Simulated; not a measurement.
Reactions of `C[SiH](F)N=C=O`.

Gas-phase electronic energies from the program, PBE0-D4/def2-TZVP geometries. CCSD(T)/CBS is the MP2 limit (def2-TZVPP, def2-QZVPP) plus CCSD(T) − MP2 in def2-TZVPP, frozen cores. This one scheme is used for every species. Functionals use def2-TZVPP. For Ge outer-core shells are correlated without core-valence functions, which leaves a few kJ/mol of doubt a bond. Scalar relativity is left out up to krypton. One conformer a species, not always the lowest.

```csv
reaction,CCSD(T)/CBS(def2) (kJ/mol)
`C[SiH](F)N=C=O` + `[CH3][GeH2][SH]` → `C[S][GeH2][CH3]` + `O=C=N[SiH2]F`,?
`C[SiH](F)N=C=O` + `[SiH3]O[Si]S` → `CS[Si]O[SiH3]` + `O=C=N[SiH2]F`,66
`C[SiH](F)N=C=O` + `FCCl` → `C[Si@H](F)[C@@H](F)Cl` + `N=C=O`,122
`C[SiH](F)N=C=O` + `N[SiH3]` → `C[SiH](F)N[SiH3]` + `N=C=O`,?
`C[SiH](F)N=C=O` + `O[SiH](O)S` → `C[SiH](F)S[SiH](O)O` + `N=C=O`,24
`C[SiH](F)N=C=O` + H₂S → `C[SiH](F)S` + `N=C=O`,41
```

Question: Fill in the missing values. (Best estimate.)

Answer: the program gave: `C[SiH](F)N=C=O` + `[CH3][GeH2][SH]` → `C[S][GeH2][CH3]` + `O=C=N[SiH2]F`: +69.8 kJ/mol; `C[SiH](F)N=C=O` + `N[SiH3]` → `C[SiH](F)N[SiH3]` + `N=C=O`: +25.7 kJ/mol.

Largest T1 diagnostic: 0.018, for `N=C=O`.

Wall times of runs on species here: PBE0-D4/def2-TZVP vibrational analysis (12 runs), 2.9 s to 2.2 min each. They ran on 2 to 4 threads of various AMD EPYC, Arm Neoverse and Intel Xeon processors (where recorded). Some shared hosts; development build.
